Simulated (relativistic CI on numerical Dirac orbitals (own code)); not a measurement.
# Inner-shell lines of Ge⁴⁺

Calculated at this level of theory: Dirac-Coulomb-Breit CI, KLI orbitals optimised for each configuration, model QED (radiative potential, 1s self-energy scaled to tabulated hydrogen-like ionisation energies), valence Slater integrals scaled by 0.9 (own radial code, finite nucleus).

Configuration list (outside the closed core 1s2 2s2 3s2 3p6 3d10): 2p6, 2p5.4s, 2p5.4d. Levels of other configurations are missing.

The table holds the strongest lines. The upper levels have an inner-shell vacancy. Auger decay, open to those above the ionisation limit, is not computed, and radiative decays to configurations outside the model are missing too. Absolute energies can be off by a few tenths of a per cent, so close lines can change order. LS names give the leading component, which can be well under half, for lower levels too. Brackets number the levels in order of energy.

```tsv
λ (Å)	Upper	Lower	A (s⁻¹)	gA (s⁻¹)
10.1722	2p5.4s 1P°_1 [3]	2p6 1S_0 [1]	1.63e+11	4.88e+11
9.94913	2p5.4d 3P°_1 [5]	2p6 1S_0 [1]	2.38e+10	7.15e+10
9.94428	2p5.4d 1P°_1 [11]	2p6 1S_0 [1]	1.88e+12	5.63e+12
9.91807	2p5.4s 3P°_1 [13]	2p6 1S_0 [1]	4.28e+10	1.28e+11
9.7024	2p5.4d 3D°_1 [17]	2p6 1S_0 [1]	9.87e+11	2.96e+12
```

Timing: the calculation behind this needed 0.24 s of wall time on one thread (processor not recorded).
